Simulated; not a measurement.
Program: an electronic-structure code. Geometries: PBE0-D4/def2-TZVP. ΔE: electronic, gas phase. CCSD(T)/CBS is the MP2 limit (def2-TZVPP, def2-QZVPP) plus CCSD(T) − MP2 in def2-TZVPP, frozen cores. This one scheme is used for every species. Functionals use def2-TZVPP. One conformer a species, not always the lowest.

Reaction (cleavage of the B–Si bond): `CB(C)[SiH3]` + H₂S → `CB(C)S` + SiH₄

(1) Is it downhill or uphill in electronic energy at CCSD(T)/CBS, and by how much? (Estimate.)

(2) What do these levels give: PBE-D4, r2SCAN-D4, PBE0-D4, CAM-B3LYP-D4, ωB97X-V, r2SCAN? (An estimate is asked.)

(3) What do rigid-rotor, harmonic-oscillator terms from PBE0-D4/def2-TZVP frequencies (298.15 K, 1 bar) make of the CCSD(T)/CBS value? (Best estimate.)

Largest T1 diagnostic among the species: 0.012.

## Answers

(1) The program gave: Downhill: ΔE = -27.4 kcal/mol.

(2) Computed: PBE-D4 -26.3, r2SCAN-D4 -27.7, PBE0-D4 -26.6, CAM-B3LYP-D4 -27.4, ωB97X-V -27.0, r2SCAN -27.8 kcal/mol.

(3) Computed: ΔZPE = +1.6 kcal/mol, ΔH = -26.5 kcal/mol, ΔS = -29 J/(mol·K), ΔG = -24.4 kcal/mol. Modes under 50 cm⁻¹ make the entropy rough.

Leaving LDA and LC-ωPBE aside and taking each functional with its dispersion term where it has one, the values, not all of them listed here, spread over 2.0 kcal/mol, from B2PLYP to PBE-D4. LDA lies −0.7 kcal/mol from PBE without D4. At CCSD(T), def2-SVP lies −2.6 kcal/mol from the extrapolated value and def2-TZVPP −0.3 kcal/mol.

Wall-clock times of runs on species here (3 to 13 atoms): PBE-D4/def2-TZVPP single point (4 runs), 0.2 to 3.6 s each; PBE0-D4/def2-TZVP vibrational analysis (4 runs), 2.9 s to 2.7 min each. They ran on 2 to 4 threads of Arm Neoverse V2 (where recorded). Some hosts were shared with other jobs. The program was a development build.
